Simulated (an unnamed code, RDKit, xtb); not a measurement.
Molecule: C3H5NSSi, net charge 0, singlet state. SMILES: s1c([SiH3])ncc1

Atoms: Si1, C2, N3, C4, C5, S6, H7, H8, H9, H10, H11. Bonds: Si1-C2, Si1-H7, Si1-H8, Si1-H9, C2-N3, C2-S6, N3-C4, C4-C5, C4-H10, C5-S6, C5-H11.

Optimised bond lengths (Å) and angles (degrees) at several levels: GFN-FF with xtb; UFF with RDKit; HF/def2-TZVP with the unnamed code.

```csv
coordinate,GFN-FF,UFF,HF/def2-TZVP
Si1-C2,1.859,1.838,1.887
Si1-H7,1.468,1.470,1.472
Si1-H9,1.469,1.471,1.475
C2-N3,1.292,1.350,1.285
C2-S6,1.749,1.679,1.724
N3-C4,1.373,1.360,1.366
C4-C5,1.350,1.390,1.343
C4-H10,1.082,1.082,1.071
C2-Si1-H7,110.2,109.4,109.4
C2-Si1-H9,110.5,109.6,108.1
```
